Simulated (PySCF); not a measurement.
An unknown is described by computed data only.

Formula: C7H10.

* Couplings: largest of the computed one-bond spin–spin couplings (means over like bonds): 13C–1H +170.5, 13C–1H +168.7, 13C–1H +165.4, 13C–1H +165.3, 13C–1H +164.0, 13C–1H +162.7, 13C–1H +160.8, 13C–1H +158.1 Hz [B3LYP/pcJ-1, spin–dipole term left out]
* 13C NMR: chemical shifts (computed TMS as zero) by class: 146.0 (1 C), 139.2 (1 C), 139.1 (1 C), 137.5 (1 C), 125.4 (1 C), 123.6 (1 C), 37.6 (1 C) ppm [GIAO PBE0/pcSseg-1]
* Polarisability: 95.3 au [CAM-B3LYP/def2-SVPD]
* UV, first state: lowest singlet excitation: 5.58 eV (222 nm, f = 0.886) [TDDFT CAM-B3LYP/def2-SVPD]
* Triplet: lowest triplet excitation (Tamm–Dancoff): 3.10 eV [TDA CAM-B3LYP/def2-SVPD]
* Valence photoelectron: vertical ionisation energy: 8.50 eV [ΔSCF CAM-B3LYP/def2-SVPD]
* 1H NMR: chemical shifts (computed TMS as zero) by class: 6.88 (1 H), 6.11 (1 H), 5.78 (1 H), 5.46 (1 H), 5.42 (1 H), 5.42 (1 H), 5.39 (1 H), 5.29 (1 H), 2.94 (2 H) ppm [GIAO PBE0/pcSseg-1]
* Dipole: 0.16 D [CAM-B3LYP/def2-SVPD]
* Rotational structure: rotational constants A, B, C: 9.255, 1.029, 0.982 GHz [PBE0-D3(BJ)/def2-SVP]

Electronic properties: PySCF, gas phase, density fitting. Levels stand in brackets. The structure is a single PBE0-D3(BJ)/def2-SVP conformer in the gas phase; no vibrational or solvent corrections. NMR classes are plain means over equivalent atoms (diastereotopic ones count apart unless rotation or inversion swaps them), as if these changed places fast.

Task: What is the compound? Reason from the data.

Result: Numbering: `[CH2:1]=[CH:2]/[CH:3]=[CH:4]\[CH2:5][CH:6]=[CH2:7]`. Its formula, C7H10, gives 3 degrees of unsaturation: 0 rings and 3 π bonds in the structure found. 7 carbons fall into 7 classes; from least to most shielded: alkene CH carbon [C6] (146.0 ppm), alkene CH carbon [C2] (139.2 ppm), alkene CH carbon [C4] (139.1 ppm), alkene CH carbon [C3] (137.5 ppm), terminal =CH2 carbon [C1] (125.4 ppm), terminal =CH2 carbon [C7] (123.6 ppm), allylic carbon [C5] (37.6 ppm). Hydrogen classes from least to most shielded: 1 H on an alkene CH carbon, C2 (6.88 ppm), 1 H on an alkene CH carbon, C3 (6.11 ppm), 1 H on an alkene CH carbon, C6 (5.78 ppm), 1 H on a terminal =CH2 carbon, C1 (5.46 ppm), 1 H on an alkene CH carbon, C4 (5.42 ppm), 1 H on a terminal =CH2 carbon, C1 (5.42 ppm), 1 H on a terminal =CH2 carbon, C7 (5.39 ppm), 1 H on a terminal =CH2 carbon, C7 (5.29 ppm), 2 H on an allylic carbon, C5 (2.94 ppm, a mean of values up to 0.9 ppm apart in this geometry). The couplings run between: +170.5 Hz, terminal =CH2 carbon [C1] and its hydrogen; +168.7 Hz, terminal =CH2 carbon [C7] and its hydrogen; +165.4 Hz, terminal =CH2 carbon [C1] and its hydrogen; +165.3 Hz, alkene CH carbon [C4] and its hydrogen; +164.0 Hz, terminal =CH2 carbon [C7] and its hydrogen; +162.7 Hz, alkene CH carbon [C6] and its hydrogen; +160.8 Hz, alkene CH carbon [C3] and its hydrogen; +158.1 Hz, alkene CH carbon [C2] and its hydrogen. The first electron is taken from the HOMO, whose largest Löwdin shares are 0.23 on an alkene CH carbon, 0.23 on a terminal =CH2 carbon, 0.20 on an alkene CH carbon and 0.16 on an alkene CH carbon. The optimised geometry has point group C1 and is an asymmetric top. Structure: `C=C/C=C\CC=C`. Computed isomers that give other values at the same levels: `C=CC(C=C)C=C` (13C chemical shifts (computed TMS as zero) by class: 148.8 (3 C), 123.2 (3 C), 58.4 (1 C) ppm); `C=CC(=C)/C=C/C` (rotational constant A: 3.921 GHz; this holds for the one conformer computed); `C=C1C=C1CCC` (smallest rotational constant: 1.026 GHz; this holds for the one conformer computed). The assignments are read from this structure; whether some other isomer fits the data as well wasn't checked.

The values belong to the conformer `[CH2:1]=[CH:2]/[CH:3]=[CH:4]\[CH2:5][CH:6]=[CH2:7]`: C1–C2–C3–C4 180°, C3–C4–C5–C6 -114°, C4–C5–C6–C7 -116°.

Wall-clock times with 17 atoms in the input: PBE0/pcSseg-1 NMR shielding (2 runs), 19 to 20 s each; B3LYP/pcJ-1 indirect spin-spin coupling, 57 s; PBE0-D3(BJ)/def2-SVP geometry optimisation (3 runs), 39 to 71 s each; TDDFT CAM-B3LYP/def2-SVPD, 1.9 min. They ran on one thread (processor not recorded). The times give a sense of scale, and aren't a controlled comparison.
